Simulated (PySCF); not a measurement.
Work out the structure from these simulated measurements.

Formula: C2H9AsOSi2.

| Property | Result |
| --- | --- |
| Triplet | lowest triplet excitation (Tamm–Dancoff): 4.32 eV [TDA wB97X-D/def2-SVPD] |
| 13C NMR | chemical shifts (computed TMS as zero) by class: 146.3 (1 C), 143.8 (1 C) ppm [GIAO PBE0/pcSseg-1] |
| 1H NMR | chemical shifts (computed TMS as zero) by class: 6.74 (1 H), 6.50 (1 H), 6.31 (1 H), 6.04 (1 H), 5.02 (3 H), 1.79 (2 H) ppm [GIAO PBE0/pcSseg-1] |
| Rotational structure | rotational constants A, B, C: 1.899, 0.808, 0.618 GHz [PBE0-D3(BJ)/def2-SVP] |
| Polarisability | 113.4 au [wB97X-D/def2-SVPD] |
| UV, strongest line | among the 10 lowest singlet transitions: S6 at 7.12 eV (174 nm, f = 0.391) [TDDFT wB97X-D/def2-SVPD] |

Gas-phase values; electronic properties from PySCF, density fitting. Levels stand in brackets. One conformer (not necessarily the lowest) at the PBE0-D3(BJ)/def2-SVP geometry, without solvent, vibrations or thermal averaging. Relativistic effects, spin–orbit coupling among them, are left out although an element past zinc is present. NMR classes are plain means over equivalent atoms (diastereotopic ones count apart unless rotation or inversion swaps them), as if these changed places fast.

Question: Give a SMILES that accounts for the data.

Answer: Numbering: `[CH2:1]=[CH:2][Si@@H:3]([AsH2:4])[O:5][SiH3:6]`. 2 carbons fall into 2 classes; from least to most shielded: terminal =CH2 carbon [C1] (146.3 ppm), alkene CH carbon [C2] (143.8 ppm). Hydrogen classes from least to most shielded: 1 H on an alkene CH carbon, C2 (6.74 ppm), 1 H on a terminal =CH2 carbon, C1 (6.50 ppm), 1 H on a terminal =CH2 carbon, C1 (6.31 ppm), 1 H on an oxygen-bound silicon, Si3 (6.04 ppm), 3 H on an oxygen-bound silicon, Si6 (5.02 ppm), 2 H on an arsenic bonded to Si and 2 H, As4 (1.79 ppm). The optimised geometry has point group C1 and is an asymmetric top. Structure: `C=C[Si@@H]([AsH2])O[SiH3]`. The assignments are read from this structure; whether some other isomer fits the data as well wasn't checked. The mirror image fits equally. NMR values of atoms bound to As lack the spin–orbit term that these neighbours bring.

The values belong to the conformer `[CH2:1]=[CH:2][Si@@H:3]([AsH2:4])[O:5][SiH3:6]`: C1–C2–Si3–As4 -11°, C2–Si3–O5–Si6 45°, H–As4–Si3–C2 -171°, H–As4–Si3–C2 -78°.

Wall-clock times with 15 atoms in the input: PBE0/pcSseg-1 NMR shielding, 28 s; PBE0-D3(BJ)/def2-SVP geometry optimisation, 2.3 min; TDDFT wB97X-D/def2-SVPD, 3.5 min. They ran on one thread (processor not recorded). Each time covers all that its run computed.
